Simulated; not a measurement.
Correlation energies from several functionals, in hartree. Species: B4+ 1s1; K [Ar] 4s1; Pa58+ [Ar] 3d10 4s2 4p3; He [He]; K [Ar] 4s1. Method: non-relativistic Kohn-Sham, exchange-only LDA, spin-polarised, spherical densities, point nucleus; computed with a radial shooting solver on a logarithmic mesh with Libxc functionals. Every spin shell is full or empty, so the densities are truly spherical. Functionals are evaluated on that one density, not self-consistently.

functional,B4+,K,Pa58+,He,K
PW92,-0.040457,-1.4867,-4.2789,-0.11055,-1.4867
Chachiyo,-0.040032,-1.4606,-4.2465,-0.10753,-1.4606
PBE,-0.0061957,-0.72852,-1.9044,-0.040776,-0.72852
LYP,0,-0.78070,-1.8750,-0.043400,-0.78070
P86,0.0041676,-0.83164,-2.5254,-0.042864,-0.83164
AM05,-0.035314,-1.3513,-3.9827,-0.096127,-1.3513
OP (B88),0,-0.75162,-1.8161,-0.050542,-0.75162
SCAN,0,-0.72150,-1.9459,-0.037539,-0.72150
r2SCAN,0,-0.72849,-1.9546,-0.037539,-0.72849
Tao-Mo,0,-0.67292,-1.8423,-0.028407,-0.67292

Run times: 5 timed runs behind this needed 0.08 to 0.22 s of wall time each (median 0.2 s), on one thread of Arm Neoverse N1. The hosts were shared with other jobs.
